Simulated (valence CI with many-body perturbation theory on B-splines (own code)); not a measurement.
Sg¹⁰⁰⁺: E2, E3, M1, M2 decay

Method: valence CI with perturbative core correlation (CI+MBPT): four valence electrons over a frozen Dirac-Fock core [He], radial functions for each j: 11 s, 11 p, 10 d, 8 f, 5 g, 2 h, with the one-electron correlation potential Σ1, the two-electron term Σ2, the three-electron term Σ3, Breit, model QED; selected CI, second order for the rest, scaled by the run's own slope (own B-spline code, finite nucleus).

No measured spectrum was set against this ion. As an estimate, large intervals hold to a few tenths of a per cent, small ones and those within an open d or f shell to about a per cent. Among the levels kept, up to 1400 cm⁻¹ of a level comes from second order outside the variational space, and about a tenth of that is noise between levels of different J, which matters for small intervals.

Lines 51 to 100 of 114 in falling wavelength, among levels below 38296 eV, chosen from the decays that carry over 1 % of a level's rate. Wavelengths and rates use the calculated energies. Electric multipoles are in the length gauge, E1 and E2 with the static RPA response of the core. Weak lines are less certain than strong ones. Lines between different terms over intervals too small for the method are left out, as are lines whose strength nearly cancels. The highest levels of a list are the least certain.

Levels are named by their leading jj configuration (3d3/2^4 stands for four electrons in 3d with j = 3/2), which in mixed levels can hold well under half, so a name can repeat and another be missing. Letters in brackets count levels of one name in rising energy.

```csv
λ vac (Å),Upper,Lower,Type,A (s⁻¹),Branch %
0.6070,(2s^2 2p3/2 3p3/2) J=0,(2s^2 2p3/2^2) J=2,E2,2.68e+13,17.5
0.5930,(2s 2p1/2 2p3/2 3d5/2) J=5,(2s 2p1/2 2p3/2^2) J=3,M2,1.55e+12,47.6
0.5930,(2s 2p1/2 2p3/2 3d5/2) J=5,(2s 2p1/2 2p3/2^2) J=3,E3,9.29e+10,2.9
0.5910,(2s^2 2p3/2 3d5/2) J=4,(2s^2 2p3/2^2) J=2,M2,1.55e+12,12.6
0.4512,(2s 2p1/2^2 4p3/2) J=2,(2s 2p1/2^2 2p3/2) J=2,E2,3.73e+12,1.8
0.4509,(2s^2 2p1/2 4p3/2) J=1,(2s^2 2p1/2 2p3/2) J=2,E2,2.71e+12,1.3
0.4508,(2s^2 2p1/2 4p3/2) J=2,(2s^2 2p1/2 2p3/2) J=2,E2,3.71e+12,1.8
0.4507,(2s^2 2p1/2 4p3/2) J=1,(2s^2 2p1/2 2p3/2) J=1,E2,2.63e+12,1.3
0.4473,(2s 2p1/2^2 4f7/2) J=3,(2s 2p1/2^2 2p3/2) J=1,E2,4.86e+13,3.3
0.4449,(2s 2p1/2^2 4f7/2) J=4,(2s 2p1/2^2 2p3/2) J=2,E2,6.01e+13,4.0
0.4445,(2s^2 2p1/2 4f7/2) J=4,(2s^2 2p1/2 2p3/2) J=2,E2,5.90e+13,4.0
0.4443,(2s^2 2p1/2 4f7/2) J=3,(2s^2 2p1/2 2p3/2) J=1,E2,5.13e+13,3.5
0.4348,(2s 2p1/2 2p3/2 3p3/2) J=3 [a],(2s 2p1/2^2 2p3/2) J=2,E2,3.53e+12,2.1
0.4348,(2s 2p1/2 2p3/2 3p3/2) J=3 [a],(2s 2p1/2^2 2p3/2) J=2,M1,1.74e+12,1.1
0.4343,(2s 2p1/2 2p3/2 3p3/2) J=4,(2s 2p1/2^2 2p3/2) J=2,E2,1.26e+13,12.8
0.4342,(2s 2p1/2 2p3/2 3p3/2) J=2 [a],(2s 2p1/2^2 2p3/2) J=2,E2,1.17e+13,1.3
0.4339,(2s^2 2p1/2 3p3/2) J=2,(2s^2 2p1/2^2) J=0,E2,1.34e+13,12.9
0.4338,(2s^2 2p1/2 3p3/2) J=1,(2s^2 2p1/2^2) J=0,M1,2.36e+12,2.5
0.4321,(2s^2 2p3/2 3p3/2) J=3,(2s^2 2p1/2 2p3/2) J=2,E2,6.70e+12,5.3
0.4321,(2s^2 2p3/2 3p3/2) J=3,(2s^2 2p1/2 2p3/2) J=2,M1,1.81e+12,1.4
0.4321,(2s^2 2p3/2 3p3/2) J=1,(2s^2 2p1/2 2p3/2) J=2,E2,1.49e+13,11.7
0.4319,(2s^2 2p3/2 3p3/2) J=3,(2s^2 2p1/2 2p3/2) J=1,E2,9.87e+12,7.8
0.4319,(2s^2 2p3/2 3p3/2) J=1,(2s^2 2p1/2 2p3/2) J=1,E2,1.69e+12,1.3
0.4319,(2s^2 2p3/2 3p3/2) J=1,(2s^2 2p1/2 2p3/2) J=1,M1,1.52e+12,1.2
0.4313,(2s^2 2p3/2 3p3/2) J=2,(2s^2 2p1/2 2p3/2) J=2,E2,1.19e+13,9.3
0.4312,(2s^2 2p3/2 3p3/2) J=2,(2s^2 2p1/2 2p3/2) J=1,E2,5.14e+12,4.0
0.4306,(2s^2 2p3/2 3p3/2) J=0,(2s^2 2p1/2 2p3/2) J=2,E2,1.69e+13,11.1
0.4304,(2s^2 2p3/2 3p3/2) J=0,(2s^2 2p1/2 2p3/2) J=1,M1,1.79e+12,1.2
0.4303,(2s^2 2p3/2 3d5/2) J=4,(2s 2p1/2^2 2p3/2) J=2,E2,1.68e+12,13.7
0.4247,(2p1/2^2 2p3/2 3d3/2) J=2,(2s 2p1/2^2 2p3/2) J=1,E2,4.27e+13,2.8
0.4247,(2s 2p1/2 2p3/2 3d5/2) J=5,(2s 2p1/2^2 2p3/2) J=2,E3,4.23e+11,13.0
0.4247,(2s 2p1/2 2p3/2 3d3/2) J=2 [a],(2s^2 2p1/2 2p3/2) J=1,E2,4.19e+13,1.5
0.4246,(2p1/2^2 2p3/2 3d3/2) J=3,(2s 2p1/2^2 2p3/2) J=1,E2,7.58e+13,7.2
0.4246,(2s 2p1/2 2p3/2 3d3/2) J=0 [a],(2s^2 2p1/2 2p3/2) J=2,E2,8.08e+12,1.2
0.4246,(2s 2p1/2^2 3d3/2) J=2,(2s^2 2p1/2^2) J=0,E2,1.01e+14,7.7
0.4246,(2s 2p1/2 2p3/2 3d3/2) J=3 [a],(2s^2 2p1/2 2p3/2) J=1,E2,7.02e+13,3.0
0.4243,(2s 2p1/2 2p3/2 3d3/2) J=4,(2s^2 2p1/2 2p3/2) J=2,E2,9.93e+13,21.3
0.4226,(2p1/2^2 2p3/2 3d3/2) J=2,(2s 2p1/2^2 2p3/2) J=2,E2,9.24e+13,6.1
0.4225,(2s^2 2p3/2 3d5/2) J=4,(2s^2 2p1/2 2p3/2) J=2,M2,1.04e+12,8.4
0.4225,(2s^2 2p3/2 3d5/2) J=4,(2s^2 2p1/2 2p3/2) J=2,E3,1.76e+11,1.4
0.4224,(2p1/2^2 2p3/2 3d3/2) J=3,(2s 2p1/2^2 2p3/2) J=2,E2,5.85e+13,5.6
0.4224,(2s 2p1/2 2p3/2 3d3/2) J=2 [c],(2s^2 2p1/2 2p3/2) J=2,E2,3.69e+13,1.9
0.4223,(2s^2 2p3/2 3d5/2) J=4,(2s^2 2p1/2 2p3/2) J=1,E3,3.14e+11,2.5
0.4223,(2s 2p1/2 2p3/2 3d3/2) J=3 [c],(2s^2 2p1/2 2p3/2) J=2,E2,3.84e+13,3.0
0.4223,(2p1/2^2 2p3/2 3d3/2) J=1,(2s 2p1/2^2 2p3/2) J=2,E2,1.23e+14,4.7
0.4222,(2s 2p1/2 2p3/2 3d3/2) J=2 [c],(2s^2 2p1/2 2p3/2) J=1,E2,4.13e+13,2.2
0.4222,(2s 2p1/2 2p3/2 3d3/2) J=3 [c],(2s^2 2p1/2 2p3/2) J=1,E2,1.38e+13,1.1
0.4221,(2p1/2^2 2p3/2 3d3/2) J=0,(2s 2p1/2^2 2p3/2) J=2,E2,1.35e+14,18.6
0.4220,(2s 2p1/2 2p3/2 3d3/2) J=1 [c],(2s^2 2p1/2 2p3/2) J=1,E2,8.28e+13,2.1
0.4176,(2s 2p1/2 2p3/2 3d5/2) J=4 [a],(2s^2 2p1/2 2p3/2) J=2,E2,4.87e+12,3.4
```

The calculation behind this took 2.3 min (wall time) on one thread of Intel Xeon Platinum 8259CL (Skylake/Cascade Lake). The host was shared, so the time is rough.
